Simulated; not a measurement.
All-electron atom: No+ in [Rn] 5f14 6d1 (not the ground configuration).

All-electron calculation, Dirac Kohn-Sham, HCTH/407, spin-unpolarised, spherical densities, point nucleus; open shells are shared between the two j in proportion to 2j + 1. Program: a radial shooting solver on a logarithmic mesh with Libxc functionals.

Energy parts (eV):
part                       energy
total                 -1002174.03
kinetic                1320941.53
electron-nucleus      -2674601.77
Hartree                 367872.31
exchange-correlation    -16386.10

Orbitals (lengths in bohr, moments of r in powers of bohr; r(90%) holds 90 % of the orbital's charge):
orbital  occ.  eigenvalue (eV)       <r^4>  r(90%)
1s1/2       2        -149969.0   1.097e-07  0.0217
2s1/2       2        -29193.30  0.00001404  0.0763
2p1/2       2        -28223.94   7.767e-06  0.0654
2p3/2       4        -21725.97  0.00001797  0.0810
3s1/2       2        -7605.996   0.0005000   0.185
3p1/2       2        -7169.221   0.0004162   0.178
3p3/2       4        -5630.838   0.0007640   0.207
3d3/2       4        -4976.620   0.0004697   0.184
3d5/2       6        -4686.110   0.0005538   0.191
4s1/2       2        -2051.477    0.009660   0.386
4p1/2       2        -1849.639    0.009593   0.386
4p3/2       4        -1427.657     0.01637   0.441
4d3/2       4        -1118.787     0.01616   0.442
4d5/2       6        -1044.853     0.01856   0.457
4f5/2       6        -637.1711     0.01678   0.447
4f7/2       8        -616.3528     0.01791   0.454
5s1/2       2        -478.8456      0.1541   0.768
5p1/2       2        -394.8161      0.1768   0.796
5p3/2       4        -283.4338      0.3074   0.914
5d3/2       4        -162.9740      0.4641    1.02
5d5/2       6        -146.6531      0.5454    1.06
6s1/2       2         -70.4674       3.837    1.72
6p1/2       2         -45.4534       6.302    1.95
6p3/2       4         -28.7731       14.62    2.40
5f5/2       6         -13.9728       3.990    1.65
5f7/2       8         -11.6008       5.163    1.74
6d3/2     0.4          -6.1645       277.7    5.10
6d5/2     0.6          -5.6094       389.4    5.59

The highest occupied level is 6d5/2 at -5.609 eV. The density falls to 0.001 e/bohr^3 at r = 4.10 bohr.

Timing: the calculation behind this needed 0.25 s on one thread (processor not recorded).
